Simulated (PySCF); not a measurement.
Computed with PySCF 2.14.0, delta-SCF UKS SCAN, pcX-2 on the ionised atom, pcseg-1 elsewhere, spin-free X2C. Geometries: PBE0-D3(BJ)/def2-SVP; isolated species, one conformer each. Values against the vacuum level.

Question: Rank by computed C 1s binding energy, lowest first.
A. C5 in `[O:1]=[S:2]1(=[O:3])[CH2:4][CH2:5][CH2:6][CH2:7][CH2:8]1`
B. C3 in `[CH3:1][CH2:2][CH2:3][CH2:4][C:5]([CH3:6])=[Se:7]`
C. C1 in `[CH3:1][CH2:2][CH2:3][C@@H:4]1[CH2:5][C@H:6]1[SeH:7]`
D. C4 in `[BH3-:1][AsH2+:2][CH:3]([CH3:4])[CH3:5]`

Answer: C (290.40 eV), B (290.67 eV), D (290.99 eV), A (291.26 eV).

From the lowest up, the atoms are bonded to: C and 3 H (290.40); 2 C and 2 H (290.67); C and 3 H (290.99); 2 C and 2 H (291.26).

Run times: 4 timed runs behind this (inputs of 17 to 19 atoms) took 28 s to 1.9 min of wall time each, on one thread (processor not recorded).
